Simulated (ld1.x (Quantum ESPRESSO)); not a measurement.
PBE RRKJ dataset for Pm, scalar-relativistic all-electron reference.

* Element: promethium (Pm)
* Generator: ld1.x (Quantum ESPRESSO) 7.5
* Type: norm-conserving RRKJ (Kleinman–Bylander form)
* Functional: PBE
* Relativity: scalar-relativistic
* Frozen core: [Kr] 4d10 4f4
* Valence charge: 11
* Reference configuration: 5s2 5p6 5d1 6s2 6p0
* Partial waves: 5s (bound): rc 1.80 bohr; 5p (bound): rc 2.25 bohr; 5d (bound): rc 2.80 bohr
* Local potential: all-electron potential smoothed inside 1.55 bohr (lloc = -2)
* Core correction: a·sin(br)/r model core inside 1.45 bohr
* rho0: 0.02

Occupied shells without a wave of their own: 6s. They enter only through the test configuration that unscreens the potential, and ld1.x also counts them in the model core charge.

Problem. Does the generator finish with these settings?

Solution. Yes, a potential is produced.

Problem. Estimate the cutoffs (Ry, on a coarse ladder) from which the occupation-weighted sum of valence levels, in a spherical-Bessel basis at the reference potential, stays within 10 and 1 mRy of its value at 400 Ry.

Solution. 45 Ry and 55 Ry.

Problem. What does a ghost test show?

Solution. No extra level below or beside the all-electron valence levels (s, p, d, f tested).

Problem. Which valence shell sets the plane-wave cutoff?

Solution. 5s: its level needs 50 Ry to come within 1 mRy, against 40 Ry for 6s.

Problem. Tests: 5s2 5p6 5d1 6s1 6p0; 5s2 5p6 5d1 6s0 6p0; 5s2 5p6 5d0 6s0 6p0; 5s2 5p6 5d2 6s0 6p0; 5s2 5p6 5d1 6s0 6p2; 5s2 5p6 5d1 6s0 6p1; 5s1 5p6 5d1 6s2 6p0. Which has the largest error in its energy relative to the reference configuration, and how large is it?

Solution. 5s2 5p6 5d0 6s0 6p0, with -1415 meV (all-electron minus pseudo) on +37.57 eV.

ld1.x takes every shell without a wave as core, so the model core holds the 6s electrons as well and exchange and correlation see them twice. This cancels in the reference configuration, but the file is broken for other ones, and its errors say nothing about a proper core correction.

The calculation behind this needed 2.4 s of wall time on one thread (processor not recorded).
